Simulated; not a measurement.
The numbers below are computed, except where a source is named.
Species: Cf+. Configuration: [Rn] 5f10 7s1. Code: a radial shooting solver on a logarithmic mesh with Libxc functionals. Model: scalar-relativistic Kohn-Sham, Slater X-alpha with alpha = 0.554, spin-polarised, spherical densities, finite nucleus; open shells are filled with parallel spins first (spin-orbit coupling, left out, can overturn this in heavy ions); Fermi nuclear charge, rms radius 5.84 fm (estimated from 0.836 A^(1/3) + 0.57 fm).

Unscreened Slater integrals over Kohn-Sham orbitals (cm^-1). They are taken over the spin-up orbitals.

\begin{tabular}{lr}
integral & value \\ \hline
F0(5f,5f) & 165270 \\
F2(5f,5f) & 79949 \\
F4(5f,5f) & 51630 \\
F6(5f,5f) & 37721 \\
F0(5f,7s) & 68043 \\
G3(5f,7s) & 4142.7 \\
F0(5f,6p) & 132700 \\
F2(5f,6p) & 58067 \\
G2(5f,6p) & 39411 \\
G4(5f,6p) & 28595 \\
F0(5f,6s) & 155660 \\
G3(5f,6s) & 48909 \\
F0(7s,7s) & 53903 \\
F0(7s,6p) & 66222 \\
G1(7s,6p) & 6878.9 \\
F0(7s,6s) & 67779 \\
G0(7s,6s) & 2408.8 \\
F0(6p,6p) & 118380 \\
F2(6p,6p) & 64193 \\
F0(6p,6s) & 131100 \\
G1(6p,6s) & 79219 \\
F0(6s,6s) & 150960 \\
\end{tabular}

Derived for the open shells (J is the average intra-shell exchange parameter used in DFT+U). 5f: F4/F2 = 0.646, F6/F2 = 0.472, J = (286 F2 + 195 F4 + 250 F6)/6435 = 6583 cm^-1.

Cost: the run behind this took 0.29 s of wall time on one thread (processor not recorded).
